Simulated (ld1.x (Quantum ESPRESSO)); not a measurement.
**Pseudopotential generation for nobelium (No): TM, PBEsol, scalar-relativistic.**

nobelium, norm-conserving Troullier–Martins (Kleinman–Bylander form), made with ld1.x (Quantum ESPRESSO) 7.5 (PBEsol, scalar-relativistic). Core [Xe] 4f14 5d10, reference 5f14 6s2 6p6 6d0 7s0 7p0 (charge +2). Waves: 6s (bound): rc 1.30 bohr; 6p (bound): rc 2.55 bohr; 5f (bound): rc 1.05 bohr; 6d (bound, empty): rc 3.45 bohr. Local part: the d channel. Core correction: none.

* Cutoffs needed: 230 Ry and over 300 Ry (the cutoffs (Ry, on a coarse ladder) from which the occupation-weighted sum of valence levels, in a spherical-Bessel basis at the reference potential, stays within 10 and 1 mRy of its value at 400 Ry)
* Ghost test: no extra level below or beside the all-electron valence levels (s, p, f, d tested) (spherical-Bessel basis up to 400 Ry, 20 bohr box)
* Largest excitation error: +1658 meV (all-electron minus pseudo) for 5f14 6s2 6p5 6d0 7s2 7p0, out of 7 test configurations

The calculation behind this took 4.1 s on one thread (processor not recorded).
